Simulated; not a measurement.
A set of 12 reactions (redistribution), with CCSD(T)/CBS values in kJ/mol:

| reaction | ΔE |
| --- | --- |
| `BO[SiH2][GeH2][F]` + `[CH3][GaH2]` → `BO[SiH2]C` + `[F][GeH2][GaH2]` | -43.5 |
| `[NH2][SnH2][Cl]` + `[SH][InH][SH]` → `[NH2][SnH3]` + `[SH][In]([SH])[Cl]` | -6.1 |
| `C[SiH2][AsH2]` + `[SiH3]NBS` → `C[SiH2]BS` + `[SiH3]N[AsH2]` | 185.7 |
| `C[CH2][Zn][Cl]` + `CB1CS1` → `C[CH2][Zn][CH3]` + `ClB1CS1` | 103.8 |
| `[NH2][Zn][CH2]C=O` + `CB1B[SiH2]1` → `[CH3][Zn][CH2]C=O` + `NB1B[SiH2]1` | -63.0 |
| `F[Si](F)(F)BCl` + `SC[O][SnH3]` → `SCOBCl` + `F[Si](F)(F)[SnH3]` | -148.4 |
| `C[SiH](O)Cl` + `C#[C][Ge]([F])([F])[O]C` → `CO[SiH](C)O` + `C#[C][Ge]([F])([F])[Cl]` | -20.6 |
| `C[NH][GeH2][OH]` + `[Cl][GeH2][Br]` → `[OH][GeH2][Br]` + `C[NH][GeH2][Cl]` | -12.8 |
| `CC[SiH2][AlH2]` + `[OH][GaH][OH]` → `[AlH2][SiH3]` + `C[CH2][Ga]([OH])[OH]` | -3.2 |
| `C#[C][AlH][NH2]` + `N[SiH](O)O` → `C#[C][AlH][OH]` + `N[SiH](N)O` | 2.3 |
| `C[SiH](O)Cl` + `[NH2][SbH][NH2]` → `C[Si](N)(O)Cl` + `[NH2][SbH2]` | -76.2 |
| `[F][AlH][O][SiH3]` + `CBN` → `[CH3][AlH][O][SiH3]` + `NBF` | 58.7 |

Calculated with an electronic-structure code (gas phase, PBE0-D4/def2-TZVP geometries, no zero-point term in ΔE). CCSD(T)/CBS adds triple-zeta CCSD(T) − MP2 to the extrapolated MP2 energy (def2 sets, frozen cores). This one scheme is used for every species. DFT in def2-TZVPP. B3LYP here is the variant with VWN-RPA as its local correlation; programs differ in this. Elements past krypton have def2 core potentials. For As, Br, Ga, Ge, In, Sb, Sn outer-core shells are correlated without core-valence functions, which leaves a few kJ/mol of doubt a bond. Scalar relativity is left out up to krypton. Each species was taken in one conformer, which may not be the lowest.

**Question.** Give the mean, mean absolute and largest difference (level minus CCSD(T)/CBS, kJ/mol) for: PBE-D4, r2SCAN-D4, PBE0-D4, ωB97X-V, ωB97M-V, PBE, B3LYP, HF/def2-TZVPP, MP2/def2-TZVPP, HF/def2-QZVPP, SCS-MP2/def2-QZVPP, HF/CBS(def2), MP2/CBS(def2), CCSD/CBS(def2). (Best estimate.)

**Answer.** The calculation gave: 
```tsv
level	mean	mean absolute	largest
PBE-D4	-3.0	4.5	-13.9
r2SCAN-D4	-2.0	4.2	6.9
PBE0-D4	-3.0	4.5	-9.8
ωB97X-V	-1.7	3.0	6.5
ωB97M-V	-3.1	4.8	-10.4
PBE	-3.0	4.6	-13.3
B3LYP	-3.5	3.9	-12.3
HF/def2-TZVPP	-1.7	8.4	30.6
MP2/def2-TZVPP	-1.9	3.2	-12.2
HF/def2-QZVPP	-0.9	8.0	32.9
SCS-MP2/def2-QZVPP	0.0	1.1	-2.8
HF/CBS(def2)	-0.8	8.0	33.3
MP2/CBS(def2)	0.5	2.0	6.8
CCSD/CBS(def2)	0.0	1.3	5.8
```

The largest T1 diagnostic in the set is 0.016, for `[NH2][Zn][CH2]C=O` (customary mark 0.02).

CCSD(T)/CBS is a level of theory with its own doubt, and the functionals carry their triple-zeta basis error, so these figures describe this set and don't rank the functionals.

Wall times of runs on species here (5 to 13 atoms): PBE-D4/def2-TZVPP single point (47 runs), 0.45 to 15 s each on 2 to 4 threads, plus one NVIDIA H100 GPU for 3 of the runs; wB97X-V/def2-TZVPP single point (47 runs), 1.1 to 20 s each on 2 to 4 threads, plus one NVIDIA H100 GPU for 3 of the runs; MP2/def2-QZVPP single point (35 runs), 4.3 to 35 s each on 2 to 4 threads, plus one NVIDIA H100 GPU for 2 of the runs; PBE0-D4/def2-TZVP vibrational analysis (38 runs), 11 s to 4 min each on 2 to 4 threads, plus one NVIDIA H100 GPU for 2 of the runs. They ran on various AMD EPYC, Arm Neoverse and Intel Xeon processors (where recorded). Some hosts and some GPUs were shared, so the times are rough. The program was a development build.
